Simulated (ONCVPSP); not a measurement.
## How hard is this No ONCV potential?

ONCVPSP 4.0.1 input, shortened (lines: element, Z, core and valence counts, functional; n l f; lmax; l rc ep ncon nbas qcut; lloc lpopt rc5 dvloc0; l nproj debl; icmod fcfact rcfact), LDA (Perdew-Wang 92), fully relativistic:

```
  No 102.00   14    4  -001012      upf
    1    0    2.00
    2    0    2.00
    2    1    6.00
    3    0    2.00
    3    1    6.00
    3    2   10.00
    4    0    2.00
    4    1    6.00
    4    2   10.00
    4    3   14.00
    5    0    2.00
    5    1    6.00
    5    2   10.00
    5    3   13.00
    6    0    2.00
    6    1    6.00
    6    2    1.00
    7    0    2.00
    2
    0    1.85    0.00    3    7    5.90
    1    1.50    0.00    4    9    4.70
    2    2.70    0.00    4    7    4.10
    4    4    1.05    3.00
    0    2    4.00
    1    2    3.70
    2    2    2.60
    3    5.75    1.15
```

Open shells are filled in proportion to 2j + 1.

Q: For each optimised wave give the share of its norm inside rc, the residual kinetic energy above qcut (Ha) and the cutoffs (Ha) for errors of 10, 1, 0.1 and 0.01 mHa per electron.

A:

```json
{"wave": "6s", "norm inside rc": "0.942", "residual KE": "2.3e-05", "10 mHa": "10.1", "1 mHa": "13.3", "0.1 mHa": "15.8", "0.01 mHa": "37.3"}
{"wave": "7s", "norm inside rc": "0.055", "residual KE": "1.7e-05", "10 mHa": "7.7", "1 mHa": "12.6", "0.1 mHa": "15.4", "0.01 mHa": "20.7"}
{"wave": "6p j=3/2", "norm inside rc": "0.458", "residual KE": "1.4e-02", "10 mHa": "12.2", "1 mHa": "93.3", "0.1 mHa": "120.9", "0.01 mHa": "154.5"}
{"wave": "p projector 2 j=3/2", "norm inside rc": "0.076", "residual KE": "2.1e-02", "10 mHa": "12.9", "1 mHa": "34.3", "0.1 mHa": "107.6", "0.01 mHa": "159.0"}
{"wave": "6p j=1/2", "norm inside rc": "0.692", "residual KE": "1.1e-02", "10 mHa": "11.5", "1 mHa": "103.7", "0.1 mHa": "124.6", "0.01 mHa": "164.8"}
{"wave": "p projector 2 j=1/2", "norm inside rc": "0.077", "residual KE": "1.3e-02", "10 mHa": "12.8", "1 mHa": "34.4", "0.1 mHa": "95.1", "0.01 mHa": "139.1"}
{"wave": "6d j=5/2", "norm inside rc": "0.418", "residual KE": "4.1e-05", "10 mHa": "4.5", "1 mHa": "6.3", "0.1 mHa": "7.8", "0.01 mHa": "13.7"}
{"wave": "d projector 2 j=5/2", "norm inside rc": "0.171", "residual KE": "9.8e-04", "10 mHa": "6.3", "1 mHa": "8.4", "0.1 mHa": "13.3", "0.01 mHa": "22.7"}
{"wave": "6d j=3/2", "norm inside rc": "0.511", "residual KE": "1.2e-04", "10 mHa": "5.1", "1 mHa": "6.9", "0.1 mHa": "9.2", "0.01 mHa": "20.9"}
{"wave": "d projector 2 j=3/2", "norm inside rc": "0.179", "residual KE": "2.1e-03", "10 mHa": "6.9", "1 mHa": "9.2", "0.1 mHa": "16.6", "0.01 mHa": "28.1"}
```

The occupied waves need 104 Ha and 125 Ha for 1 and 0.1 mHa. Note: no bound ghost flagged; GHOST(+) flagged for s at 26.7 eV, p3/2 at 170.7 eV, p1/2 at 240.1 eV. 2 of 4 tests not solved or not reliable.

The ONCVPSP run behind this needed 5.8 s of wall time on one thread (processor not recorded).
